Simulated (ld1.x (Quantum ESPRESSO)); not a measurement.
**Pseudopotential generation for S (Z = 16): PAW, LDA (PZ), scalar-relativistic.**

ld1.x (Quantum ESPRESSO) 7.5 was run on this input:

```
&input
   title='S', zed=16., rel=1, dft='PZ', iswitch=3,
   config='[Ne] 3s2 3p3.5',
   nld=2, rlderiv=1.80, eminld=-4.0, emaxld=5.0, deld=0.02
 /
 &inputp
   pseudotype=3, lpaw=.true., tm=.true., lloc=-1, rcloc=0.95,
   nlcc=.true., new_core_ps=.true., rcore=1.20,
   which_augfun='PSQ', rmatch_augfun_nc=.true.,
   file_pseudopw='S.UPF', file_wfcaegen='ae.wfc', file_wfcncgen='nc.wfc', file_beta='beta', file_chi='chi', file_wfcusgen='us.wfc'
 /
4
3S  1  0   2.00   0.00  1.55  1.65  0.0
3S  1  0   0.00   1.75  1.55  1.65  0.0
3P  2  1   3.50   0.00  0.90  1.25  0.0
3P  2  1   0.00   3.65  0.90  1.25  0.0
 &test
   configts(1)='3s2 3p3.5'
 /
```

Command:

```bash
ld1.x < S.in > S.out
```

Output (shortened: banner, matrices, multipoles, cross overlaps and the repeated all-electron block are left out):

```
Program LD1 v.7.5
     --------------------------- All-electron run ----------------------------

     S
     scalar relativistic calculation

     atomic number is 16.00
     dft =PZ   lsd =0 sic =0 latt =0  beta=0.20 tr2=1.0E-14
     Exchange-correlation= PZ
                           (   1   1   0   0   0   0   0)
     mesh =1151 r(mesh) =  99.72449 a.u. xmin = -7.00 dx = 0.01250
     1 Ry =  13.60569312 eV, c = 137.03599908

     n l     nl                  e(Ry)          e(Ha)          e(eV)
     1 0     1S 1( 2.00)      -176.6070       -88.3035     -2402.8606
     2 0     2S 1( 2.00)       -15.9011        -7.9506      -216.3458
     2 1     2P 1( 6.00)       -11.9126        -5.9563      -162.0786
     3 0     3S 1( 2.00)        -1.6357        -0.8179       -22.2550
     3 1     3P 1( 3.50)        -0.8670        -0.4335       -11.7966

     final scf error:  6.1E-15 reached in  26 iterations

     Etot =    -795.315090 Ry,    -397.657545 Ha,  -10820.813057 eV

     Ekin =     797.706246 Ry,     398.853123 Ha,   10853.346392 eV
     Encl =   -1892.915591 Ry,    -946.457795 Ha,  -25754.428639 eV
     Eh   =     348.008419 Ry,     174.004209 Ha,    4734.895753 eV
     Exc  =     -48.114165 Ry,     -24.057082 Ha,    -654.626563 eV

     normalization and overlap integrals

     s(1S/1S) =  1.000000  <r> =   0.0972  <r2> =    0.0127  r(max) =   0.0633
     s(2S/2S) =  1.000000  <r> =   0.4810  <r2> =    0.2754  r(max) =   0.3877
     s(2P/2P) =  1.000000  <r> =   0.4433  <r2> =    0.2459  r(max) =   0.3254
     s(3S/3S) =  1.000000  <r> =   1.6658  <r2> =    3.2226  r(max) =   1.4048
     s(3P/3P) =  1.000000  <r> =   1.9750  <r2> =    4.6447  r(max) =   1.5721

     ------------------------ End of All-electron run ------------------------

     --------------------- Generating PAW atomic setup --------------------

      Generating local potential from pseudized AE potential:
      Matching radius rcloc =   0.9500

      Local pseudo, rcloc= 0.954 Estimated cut-off energy=    26.17 Ry

      Computing core charge for nlcc:

       r > 1.21 : true rho core
      Core charge pseudized with two Bessel functions
      Integrated core pseudo-charge :   1.73
      Wfc-us  3S rcutus= 1.653  Estimated cut-off energy=    17.16 Ry
      Wfc-us  3S rcutus= 1.653  Estimated cut-off energy=    27.33 Ry
      Wfc-us  3P rcutus= 1.255  Estimated cut-off energy=    45.58 Ry
      Wfc-us  3P rcutus= 1.255  Estimated cut-off energy=    53.50 Ry

     Required augmentation: PSQ   radius:    1.650000

     Q pseudized with Bessel functions
     Expected ecutrho=     315.5846 due to l1=  1   l2=  1

     Estimated PAW energy =  -63.128288 Ryd

     ------------------- End of pseudopotential generation -------------------

     Computing logarithmic derivative in   1.79262
     Computing logarithmic derivative in   1.79262
     Computing the partial wave expansion
     R is outside the sphere for l=    0 j= 0.00
     R is outside the sphere for l=    0 j= 0.00
     R is outside the sphere for l=    1 j= 0.00
     R is outside the sphere for l=    1 j= 0.00

     ---------------------- Testing the pseudopotential ----------------------

     S
     scalar relativistic calculation

     atomic number is 16.00   valence charge is  6.00
     dft = SLA  PZ   NOGX NOGC   lsd =0 sic =0 latt =0  beta=0.20 tr2=1.0E-14
     mesh =1151 r(mesh) =  99.72449 xmin = -7.00 dx = 0.01250

     n l     nl             e AE (Ry)        e PS (Ry)    De AE-PS (Ry)
     1 0     3S   1( 2.00)       -1.63572       -1.63572        0.00001
     2 1     3P   1( 3.50)       -0.86704       -0.86704        0.00000

     eps = 2.7E-15  iter =  3

     Etot =    -795.315090 Ry,    -397.657545 Ha,  -10820.813057 eV
     Etotps =   -63.128297 Ry,     -31.564149 Ha,    -858.904240 eV

     Ekin =      26.304692 Ry,      13.152346 Ha,     357.893566 eV
     Encl =     -56.053880 Ry,     -28.026940 Ha,    -762.651895 eV
     Ehrt =      14.735049 Ry,       7.367524 Ha,     200.480553 eV
     Ecxc =     -48.114158 Ry,     -24.057079 Ha,    -654.626465 eV
     (Ecc =      -2.156546 Ry,      -1.078273 Ha,     -29.341299 eV)

     ---------------------- End of pseudopotential test ----------------------
```

Generation and configuration tests took about 0.83 s on one core of a shared server CPU.
